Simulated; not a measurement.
Cost and result for the atomization energy of `[F][Ga]1[NH]C[O]1` (8 atoms, 8 bonds).

Total charge 0; spin multiplicity 1. Correlated methods include outer-core shells of Ga, which these sets cover unevenly. Scalar relativity is left out up to krypton. The structure was optimised at the PBE0-D4/def2-TZVP level. Program: an electronic-structure code. All runs use 4 threads of an AMD EPYC 7B13 on a shared host. Times are those of one run each, without the atoms' runs, and a repeat can differ threefold. Electronic energies, without spin–orbit coupling; frozen cores. CCSD(T)/CBS adds CCSD(T) − MP2 in def2-TZVPP to the MP2 limit, and its time is that of the two runs behind it. T1 = 0.016. With those shells the extrapolation isn't a true limit. B3LYP takes the VWN-RPA correlation (the form of Gaussian; ORCA's B3LYP/G).

CCSD(T)/CBS is a level of theory with its own doubt, some kJ/mol a heavy atom from the limit and from the frozen cores, so smaller differences don't rank the functionals.

```json
{"level": "LDA (SPW92)/def2-TZVPP", "functions": "214", "wall time": "1 s", "atomization (kJ/mol)": "3476.1", "difference from CCSD(T)/CBS": "544.5", "per bond": "68.1"}
{"level": "BHLYP-D4/def2-TZVPP", "functions": "214", "wall time": "2.3 s", "atomization (kJ/mol)": "2750.1", "difference from CCSD(T)/CBS": "-181.5", "per bond": "-22.7"}
{"level": "r2SCAN-D4/def2-TZVPP (with forces)", "functions": "214", "wall time": "2.9 s", "atomization (kJ/mol)": "2929.2", "difference from CCSD(T)/CBS": "-2.4", "per bond": "-0.3"}
{"level": "B3LYP-D4/def2-TZVPP (with forces)", "functions": "214", "wall time": "3.1 s", "atomization (kJ/mol)": "2893.7", "difference from CCSD(T)/CBS": "-37.9", "per bond": "-4.7"}
{"level": "B2PLYP/def2-TZVPP", "functions": "214", "wall time": "3.7 s", "atomization (kJ/mol)": "2888.8", "difference from CCSD(T)/CBS": "-42.8", "per bond": "-5.3"}
{"level": "PBE-QIDH/def2-TZVPP", "functions": "214", "wall time": "3.9 s", "atomization (kJ/mol)": "2900.9", "difference from CCSD(T)/CBS": "-30.7", "per bond": "-3.8"}
{"level": "ωB97X-V/def2-TZVPP", "functions": "214", "wall time": "4.5 s", "atomization (kJ/mol)": "2936.5", "difference from CCSD(T)/CBS": "4.9", "per bond": "0.6"}
{"level": "B97M-V/def2-TZVPP", "functions": "214", "wall time": "5.5 s", "atomization (kJ/mol)": "2912.1", "difference from CCSD(T)/CBS": "-19.5", "per bond": "-2.4"}
{"level": "CCSD(T)/def2-SVP", "functions": "103", "wall time": "5.5 s", "atomization (kJ/mol)": "2725.7", "difference from CCSD(T)/CBS": "-205.9", "per bond": "-25.7"}
{"level": "ωB97M-V/def2-TZVPP (with forces)", "functions": "214", "wall time": "7 s", "atomization (kJ/mol)": "2918.4", "difference from CCSD(T)/CBS": "-13.2", "per bond": "-1.6"}
{"level": "MP2/def2-QZVPP", "functions": "407", "wall time": "13 s", "atomization (kJ/mol)": "3011.0", "difference from CCSD(T)/CBS": "79.4", "per bond": "9.9"}
{"level": "CCSD(T)/def2-TZVPP", "functions": "214", "wall time": "89 s", "atomization (kJ/mol)": "2846.0", "difference from CCSD(T)/CBS": "-85.6", "per bond": "-10.7"}
{"level": "CCSD(T)/CBS(def2)", "functions": "–", "wall time": "100 s", "atomization (kJ/mol)": "2931.6", "difference from CCSD(T)/CBS": "0.0", "per bond": "0.0"}
```

At CCSD(T), def2-SVP lies −205.9 kJ/mol from the extrapolated value and def2-TZVPP −85.6 kJ/mol: correlation converges slowly with the basis, and small sets miss more of it in the bonded molecule than in its fragments. The D4 term adds +25.4 kJ/mol with B3LYP and +13.0 kJ/mol with PBE0; it sums over pairs of atoms, weighted by their polarisabilities, and B3LYP, whose exchange is more repulsive, gets the larger term. From PBE to PBE0 (25 % exact exchange), in def2-TZVPP and without D4, the atomization energy moves by −104.7 kJ/mol: exact exchange takes away binding that semilocal exchange gives to molecules.
